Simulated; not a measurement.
Results of a calculation; reference values are marked as such.
Spin polarisation of the 7p4 shell in Lv. Start: [Rn] 5f14 6d10 7s2 7p(up 2, down 2); electrons of 7p are moved from spin down to spin up, other shells keep equal spins. Level of theory: scalar-relativistic Kohn-Sham, SCAN, spin-polarised, spherical densities, finite nucleus; meta-GGA in the generalised Kohn-Sham scheme; Fermi nuclear charge, rms radius of each element as measured or else 0.836 A^(1/3) + 0.57 fm (a radial shooting solver on a logarithmic mesh with Libxc functionals).

[
 {"moment (Bohr magnetons)": "0", "E - E(0) (eV)": "0.000", "e(7p up) (eV)": "-5.382", "e(7p down) (eV)": "-5.382", "7s down minus up (eV)": "0.000", "6d down minus up (eV)": "0.000", "6p down minus up (eV)": "0.000"},
 {"moment (Bohr magnetons)": "0.5", "E - E(0) (eV)": "-0.021", "e(7p up) (eV)": "-5.472", "e(7p down) (eV)": "-5.315", "7s down minus up (eV)": "0.063", "6d down minus up (eV)": "-0.003", "6p down minus up (eV)": "-0.101"},
 {"moment (Bohr magnetons)": "1", "E - E(0) (eV)": "-0.094", "e(7p up) (eV)": "-5.687", "e(7p down) (eV)": "-5.222", "7s down minus up (eV)": "0.167", "6d down minus up (eV)": "-0.016", "6p down minus up (eV)": "-0.193"},
 {"moment (Bohr magnetons)": "1.5", "E - E(0) (eV)": "-0.259", "e(7p up) (eV)": "-5.894", "e(7p down) (eV)": "-5.025", "7s down minus up (eV)": "0.353", "6d down minus up (eV)": "-0.034", "6p down minus up (eV)": "-0.288"},
 {"moment (Bohr magnetons)": "2", "E - E(0) (eV)": "-0.533", "e(7p up) (eV)": "-6.066", "e(7p down) (eV)": "-4.718", "7s down minus up (eV)": "0.613", "6d down minus up (eV)": "-0.056", "6p down minus up (eV)": "-0.390"}
]

At moment 2 the spin-polarisation energy is -0.533 eV and the 7p exchange splitting 1.348 eV, that is 0.674 eV per Bohr magneton; E = -I m^2/4 would give I = 0.533 eV.

Time and hardware: 5 timed runs behind this took 0.47 to 0.79 s of wall time each (median 0.72 s), on one thread (processor not recorded).
